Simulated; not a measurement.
Geometry optimisation, DFT r2SCAN, scalar-relativistic, plane waves, PAW.

Input:

```yaml
crystal:
  lattice:
    - [0.0, 5.43, 5.43]
    - [5.43, 0.0, 5.43]
    - [5.43, 5.43, 0.0]
  atoms:
    - { symbol: Si, position: [0.0, 0.0, 0.0] }
    - { symbol: Si, position: [0.125, 0.125, 0.125] }
    - { symbol: Si, position: [0.0, 0.0, 0.5] }
    - { symbol: Si, position: [0.125, 0.125, 0.625] }
    - { symbol: Si, position: [0.0, 0.5, 0.0] }
    - { symbol: Si, position: [0.125, 0.625, 0.125] }
    - { symbol: Si, position: [0.0, 0.5, 0.5] }
    - { symbol: Si, position: [0.125, 0.625, 0.625] }
    - { symbol: Si, position: [0.5, 0.0, 0.0] }
    - { symbol: Si, position: [0.625, 0.125, 0.125] }
    - { symbol: Si, position: [0.5, 0.0, 0.5] }
    - { symbol: Si, position: [0.625, 0.125, 0.625] }
    - { symbol: Si, position: [0.5, 0.5, 0.0] }
    - { symbol: Si, position: [0.625, 0.625, 0.125] }
    - { symbol: Si, position: [0.5, 0.5, 0.5] }
    - { symbol: Si, position: [0.625, 0.625, 0.625] }
    - { symbol: F, position: [0.3827021, 0.8728484, 0.8708095], spin: 1.0 }
magnetization:
  spin_polarized: true
basis:
  ecutwfc: 500.0
kpoints:
  mp_grid: { grid: [2, 2, 2] }
hamiltonian:
  xc: r2scan
  pseudopotentials: { kind: paw, paw: { folder: soft_1 } }
scf:
  occupations: { method: fermi_dirac, width: 0.05 }
  lower_state_search: "off"
relax:
  f_tol: 0.03
  max_steps: 60
  adjacent_minimum: "off"
```

Run as:

```bash
$ dft run input.yaml --threads 4 --pin off --max-ram 10240MiB --backend cpu --events-out ev --progress --plain --runs-dir out
```

Task: Where does it end, and by what steps?

Result: The run converged. Limits of this set-up: coarse k mesh, a small cell, in which the defect meets its images, a typed lattice constant that wasn't relaxed here. After 11 steps the energy has fallen by 0.136 eV; Si11 moved furthest, 0.29 Å. Joined: Si11–F17 (2.33 → 1.81 Å).

| step | energy less start (eV) | largest force component (eV/Å) | accepted |
| --- | --- | --- | --- |
| 0 | 0.0000 | 0.317 | yes |
| 1 | -0.0229 | 0.074 | yes |
| 2 | -0.0242 | 0.033 | yes |
| 3 | -0.0255 | 0.036 | yes |
| 4 | -0.0045 | 0.251 | no |
| 5 | -0.0300 | 0.067 | yes |
| 6 | -0.0425 | 0.228 | yes |
| 7 | -0.0923 | 0.300 | yes |
| 8 | 0.0405 | 1.463 | no |
| 9 | -0.1269 | 0.177 | yes |
| 10 | -0.1354 | 0.033 | yes |
| 11 | -0.1357 | 0.005 | yes |

```xyz
17
Lattice="0.0000 5.4300 5.4300 5.4300 0.0000 5.4300 5.4300 5.4300 0.0000" Properties=species:S:1:pos:R:3
Si 0.040 -0.038 -0.040
Si 1.340 1.344 1.374
Si 2.693 2.689 0.029
Si 4.099 3.994 1.331
Si 2.705 -0.006 2.724
Si 4.056 1.344 4.089
Si 5.401 2.689 2.737
Si 6.776 4.064 4.084
Si 0.039 2.758 2.756
Si 1.447 4.165 3.982
Si 2.881 5.599 2.549
Si 4.098 6.817 4.154
Si 2.674 2.758 5.390
Si 4.056 4.058 6.804
Si 5.401 5.411 5.459
Si 6.706 6.817 6.761
F 9.356 6.645 6.934
```

Whether the end is a true minimum wasn't checked by a vibrational analysis.

Time of the run: 5.7 min on 4 threads of Arm Neoverse V2, on a shared host, peak memory 1.8 GiB.
